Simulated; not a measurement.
Program: an electronic-structure code.

input.yaml

```yaml
crystal:
  periodic: [false, false, false]
  atoms:
    - { symbol: Si, position_ang: [-0.04922, 0.038112, -0.010583] }
    - { symbol: O, position_ang: [0.366085, -0.063579, 1.676345] }
    - { symbol: H, position_ang: [-0.314954, -0.296256, 2.345992] }
    - { symbol: H, position_ang: [1.255482, 0.42535, -0.652381] }
    - { symbol: Cl, position_ang: [-1.456227, 1.717446, -0.375186] }
    - { symbol: Si, position_ang: [-1.129067, -1.89494, -0.852849] }
    - { symbol: H, position_ang: [-2.389003, -2.138794, -0.053335] }
    - { symbol: H, position_ang: [-1.480268, -1.681548, -2.306229] }
    - { symbol: H, position_ang: [-0.210326, -3.088992, -0.714474] }
basis:
  gaussian: { orbitals: "6-31G" }
hamiltonian:
  xc: pbe
  dispersion: d4
md:
  timestep: 0.5
  n_steps: 25
  ensemble: nvt_langevin
  temperature: 500.0
  initial_velocities: maxwell_boltzmann
  seed: 801867
  temperature_schedule: [{ n_steps: 500, end_temperature: 100.0 }]
```

Run as:

```bash
$ dft run input.yaml --threads 1 --pin off --max-ram 2048MiB --backend cpu --events-out ev --progress --plain --runs-dir out
```

What happens when this is run?

The input was rejected before any iteration.

```
Error: invalid value for `md.temperature_schedule`: takes 500 steps (the sum of its n_steps), more than the run's md.n_steps: 25 — raise that, or shorten the schedule
```

Time and hardware: the PBE-D4/6-31G dynamics run behind this (9 atoms in its input) lasted 0.03 s of wall time on one thread of Arm Neoverse V1. The host was shared with other jobs. The program was a development build.
